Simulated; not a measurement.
Reactions of C2H6OSn (`C=C[O][SnH3]`).

Gas-phase electronic energies from the program, PBE0-D4/def2-TZVP geometries. CCSD(T)/CBS is the MP2 limit (def2-TZVPP, def2-QZVPP) plus CCSD(T) − MP2 in def2-TZVPP, frozen cores. This one scheme is used for every species, atoms too. DFT in def2-TZVPP. No spin–orbit coupling; open shells (•) take unrestricted orbitals. Spin–orbit coupling would lower the free atoms: a little for C, O; strongly for Sn. def2 core potentials past Kr. Bonds to Sn are less sure, by a few kJ/mol each and by 10 to 20 or more in all where they break to atoms, as the def2 sets lack core-valence functions. One conformer a species, not always the lowest.

```json
{"reaction": "`C=C[O][SnH3]` → `C[C](=O)[SnH3]`", "PBE-D4 (eV)": "-0.03"}
{"reaction": "`C=C[O][SnH3]` → `[CH3][SnH2][CH]=O`", "PBE-D4 (eV)": "0.12"}
{"reaction": "`C=C[O][SnH3]` + `F[SiH2]O[SiH3]` → `C=C[SiH](F)O[SiH3]` + `[OH][SnH3]`", "PBE-D4 (eV)": "-0.51"}
{"reaction": "`C=C[O][SnH3]` + `C#CC(=N)S` → `N=[C](S)[SnH3]` + `C#COC=C`", "PBE-D4 (eV)": "1.21"}
{"reaction": "`C=C[O][SnH3]` → `C[O][Sn][CH3]`", "PBE-D4 (eV)": "-1.34"}
{"reaction": "`C=C[O][SnH3]` + `BO` → `[SnH4]` + `C=COBO`", "PBE-D4 (eV)": "-1.03"}
{"reaction": "`C=C[O][SnH3]` → `C1[CH2][SnH2][O]1`", "PBE-D4 (eV)": "-0.07"}
{"reaction": "`C=C[O][SnH3]` → 2 C• + 6 H• + O• + Sn•", "PBE-D4 (eV)": "36.20"}
{"reaction": "`C=C[O][SnH3]` + `CCOCF` → `FC[O][SnH3]` + `C=COCC`", "PBE-D4 (eV)": "-0.03"}
{"reaction": "`C=C[O][SnH3]` → `C[CH2][Sn][OH]`", "PBE-D4 (eV)": "-1.78"}
```

Question: Give the CCSD(T)/CBS values in the same order. (Best estimate.)

Answer: The calculation gave: 0.14, 0.18, -0.62, 1.33, -1.26, -0.97, -0.11, 35.72, -0.03, -1.74 eV.

Largest T1 diagnostic: 0.017, for `C[O][Sn][CH3]`.

Wall-clock times of runs on species here (5 to 13 atoms): PBE-D4/def2-TZVPP single point (18 runs), 0.71 to 7.5 s each on 2 to 4 threads, plus one NVIDIA H100 GPU for one of the runs; PBE0-D4/def2-TZVP vibrational analysis (12 runs), 13 s to 2.7 min each on 2 to 4 threads, plus one NVIDIA H100 GPU for 3 of the runs. They ran on various AMD EPYC, Arm Neoverse and Intel Xeon processors (where recorded). Some hosts and some GPUs were shared, so the times are rough. The program was a development build.
